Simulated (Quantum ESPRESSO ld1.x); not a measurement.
Task: These are the eigenvalues of the occupied orbitals of an atom or ion with whole-number occupations (Ry). All-electron calculation, Dirac Kohn-Sham, revPBE, spin-unpolarised, spherical densities, point nucleus. Program: ld1.x of Quantum ESPRESSO 7.5.

1s1/2: -7704.9915
2s1/2: -1618.7709
2p1/2: -1568.9532
2p3/2: -1353.7179
3s1/2: -579.8904
3p1/2: -558.1104
3p3/2: -506.7987
3d3/2: -473.1102
3d5/2: -462.1998

Which element is it, and in what charge state? The configuration may be excited. Open shells, if any, fill j = l - 1/2 first.

Result: Z = 87, francium, charge +59: Fr59+ in [Ar] 3d10. The list shows which subshells hold electrons but not how many an open one holds; the 1s level, -3852.5 hartree, gives Z - s = 87.8 by -(Z - s)^2/2, which with screening and relativity narrows Z to a few neighbours, and the depths of the outer levels then fix element, charge and occupations together.

Run time: the calculation behind this took 1.2 s (wall time) on one thread (processor not recorded).
